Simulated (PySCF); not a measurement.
Here is a job for PySCF.
```python
from pyscf import gto, scf, mp

mol = gto.M(
    atom='''
C    -1.084175    0.007281   -0.006793
Si    0.783881   -0.005264    0.004912
H    -1.488756   -0.601483   -0.825077
H    -1.482201    1.022178   -0.130998
H    -1.498325   -0.390682    0.928073
''',
    basis='6-31g',
    charge=1,
    spin=0,
    verbose=4,
)

mf = scf.RHF(mol)
mf.kernel()

pt = mp.MP2(mf, frozen=6)
pt.kernel()
print('E(MP2) = %.10f' % pt.e_tot)
mf.analyze()
```

Q: What does this run give for the SCF-reference HOMO energy, SCF-reference HOMO-LUMO gap, MP2 correlation energy, number of basis functions?

A: 
```json
{
 "SCF-reference HOMO energy": "-16.82 eV",
 "SCF-reference HOMO-LUMO gap": "10.73 eV",
 "MP2 correlation energy": "-0.1240 Eh",
 "number_of_basis_functions": "28"
}
```
